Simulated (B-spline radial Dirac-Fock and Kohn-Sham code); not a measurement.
## Rn: photoemission with Cr Kα (5414.7 eV) photons

System: neutral radon, configuration [Xe] 4f14 5d10 6s2 6p6.

The computed values come from a radial B-spline solver: the independent-particle Dirac-Slater model, thresholds from Dirac-Fock. The asymmetry parameter β is from the dipole term alone. Kinetic energies are from the vacuum level.

The last column is dσ/dΩ = σ/(4π) · [1 − (β/2) P₂(cos θ)] at θ = 0° from the beam of unpolarised light.

```
subshell  electrons  binding (eV)  kinetic (eV)  σ (kb)     β  dσ/dΩ (kb/sr)
      3s          2        4489.5         925.2    12.7  1.83         0.0864
   3p1/2          2        4164.1        1250.6    19.0  1.38          0.469
   3p3/2          4        3543.2        1871.5    42.9  1.48          0.887
   3d3/2          4        3021.0        2393.7    49.8  1.19           1.60
   3d5/2          6        2893.0        2521.7    66.9  1.21           2.10
      4s          2        1104.9        4309.8    4.22  1.87         0.0221
   4p1/2          2         961.2        4453.5    5.42  1.69         0.0676
   4p3/2          4         803.9        4610.8    10.9  1.73          0.117
   4d3/2          4         571.4        4843.3    9.13  1.40          0.217
   4d5/2          6         542.1        4872.6    12.2  1.32          0.330
   4f5/2          6         236.4        5178.3    2.46  0.96          0.102
   4f7/2          8         229.6        5185.1    3.03  0.93          0.129
      5s          2         222.3        5192.4    1.04  1.88        0.00516
   5p1/2          2         168.3        5246.4    1.19  1.71         0.0136
   5p3/2          4         135.8        5278.9    2.28  1.76         0.0217
   5d3/2          4         55.49        5359.2    1.40  1.43         0.0320
   5d5/2          6         51.03        5363.7    1.84  1.33         0.0495
      6s          2         28.00        5386.7   0.172  1.88       0.000849
   6p1/2          2         13.75        5401.0   0.152  1.72        0.00170
   6p3/2          4          9.83        5404.9   0.258  1.77        0.00239
```

Branching ratios of the spin-orbit partners (statistical value in brackets): 3p 2.26 (2.00), 3d 1.34 (1.50), 4p 2.01 (2.00), 4d 1.34 (1.50), 4f 1.23 (1.33), 5p 1.92 (2.00), 5d 1.31 (1.50), 6p 1.70 (2.00).
